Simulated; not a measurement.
Reactions of Cl$_{2}$GeH$_{4}$Si, SMILES `Cl[SiH](Cl)[GeH3]`.

Isolated molecules relaxed with PBE0-D4/def2-TZVP; ΔE leaves out vibrations. CCSD(T)/CBS adds triple-zeta CCSD(T) − MP2 to the extrapolated MP2 energy (def2 sets, frozen cores). This one scheme is used for every species. Functionals use def2-TZVPP. Elements past krypton have def2 core potentials. For Ge, Sn outer-core shells are correlated without core-valence functions, which leaves a few kJ/mol of doubt a bond. Scalar relativity is left out up to krypton. Each species was taken in one conformer, which may not be the lowest.

```json
{"reaction": "`Cl[SiH](Cl)[GeH3]` + `N[SiH3]` → `[SiH3]N[SiH](Cl)Cl` + GeH₄", "PBE0-D4 (kJ/mol)": "-57", "PBE-D4 (kJ/mol)": "-50", "r2SCAN-D4 (kJ/mol)": "-63", "CCSD(T)/CBS(def2) (kJ/mol)": "-65"}
{"reaction": "`Cl[SiH](Cl)[GeH3]` + H₂O → `O[SiH](Cl)[GeH3]` + HCl", "PBE0-D4 (kJ/mol)": "5", "PBE-D4 (kJ/mol)": "5", "r2SCAN-D4 (kJ/mol)": "-1", "CCSD(T)/CBS(def2) (kJ/mol)": "2"}
{"reaction": "`Cl[SiH](Cl)[GeH3]` + `N[SiH2]N` → `Cl[SiH2][GeH3]` + `N[SiH](N)Cl`", "PBE0-D4 (kJ/mol)": "-23", "PBE-D4 (kJ/mol)": "-21", "r2SCAN-D4 (kJ/mol)": "-24", "CCSD(T)/CBS(def2) (kJ/mol)": "-23"}
{"reaction": "`Cl[SiH](Cl)[GeH3]` + CH₄ → `C[SiH](Cl)[GeH3]` + HCl", "PBE0-D4 (kJ/mol)": "96", "PBE-D4 (kJ/mol)": "96", "r2SCAN-D4 (kJ/mol)": "100", "CCSD(T)/CBS(def2) (kJ/mol)": "96"}
{"reaction": "`Cl[SiH](Cl)[GeH3]` + H₂ → `Cl[SiH2][GeH3]` + HCl", "PBE0-D4 (kJ/mol)": "78", "PBE-D4 (kJ/mol)": "80", "r2SCAN-D4 (kJ/mol)": "83", "CCSD(T)/CBS(def2) (kJ/mol)": "78"}
{"reaction": "`Cl[SiH](Cl)[GeH3]` + `BNC` → `CN[BH][GeH3]` + dichlorosilane", "PBE0-D4 (kJ/mol)": "24", "PBE-D4 (kJ/mol)": "25", "r2SCAN-D4 (kJ/mol)": "23", "CCSD(T)/CBS(def2) (kJ/mol)": "19"}
{"reaction": "`Cl[SiH](Cl)[GeH3]` + `C=C[SiH2]S[SiH](F)F` → `F[SiH](F)[SiH](Cl)Cl` + `C=C[SiH2][S][GeH3]`", "PBE0-D4 (kJ/mol)": "55", "PBE-D4 (kJ/mol)": "53", "r2SCAN-D4 (kJ/mol)": "60", "CCSD(T)/CBS(def2) (kJ/mol)": "56"}
{"reaction": "`Cl[SiH](Cl)[GeH3]` + `[CH3][SnH2][CH3]` → `Cl[SiH2][GeH3]` + `[CH3][SnH2][CH2]Cl`", "PBE0-D4 (kJ/mol)": "171", "PBE-D4 (kJ/mol)": "167", "r2SCAN-D4 (kJ/mol)": "175", "CCSD(T)/CBS(def2) (kJ/mol)": "171"}
{"reaction": "`Cl[SiH](Cl)[GeH3]` + H–F → `F[SiH](Cl)[GeH3]` + HCl", "PBE0-D4 (kJ/mol)": "-30", "PBE-D4 (kJ/mol)": "-30", "r2SCAN-D4 (kJ/mol)": "-39", "CCSD(T)/CBS(def2) (kJ/mol)": "-35"}
{"reaction": "`Cl[SiH](Cl)[GeH3]` + `C#CB(C)C` → `C[B](C)[GeH3]` + `C#C[SiH](Cl)Cl`", "PBE0-D4 (kJ/mol)": "50", "PBE-D4 (kJ/mol)": "52", "r2SCAN-D4 (kJ/mol)": "48", "CCSD(T)/CBS(def2) (kJ/mol)": "40"}
```

Largest T1 diagnostic: 0.013, for `CN[BH][GeH3]`.

Wall times of runs on species here (2 to 13 atoms): PBE-D4/def2-TZVPP single point (26 runs), 0.1 to 6 s each on 2 to 4 threads, plus one NVIDIA H100 GPU for 2 of the runs; r2SCAN-D4/def2-TZVPP single point (26 runs), 0.2 to 13 s each on 2 to 4 threads, plus one NVIDIA H100 GPU for 2 of the runs; PBE0-D4/def2-TZVP relaxation (26 runs), 0.15 s to 2.6 min each on 2 to 4 threads, plus one NVIDIA H100 GPU for 2 of the runs; PBE0-D4/def2-TZVP vibrational analysis (22 runs), 0.15 s to 4.8 min each on 2 to 4 threads, plus one NVIDIA H100 GPU for one of the runs. They ran on various AMD EPYC, Arm Neoverse and Intel Xeon processors (where recorded). Some hosts and some GPUs were shared, so the times are rough. The program was a development build.
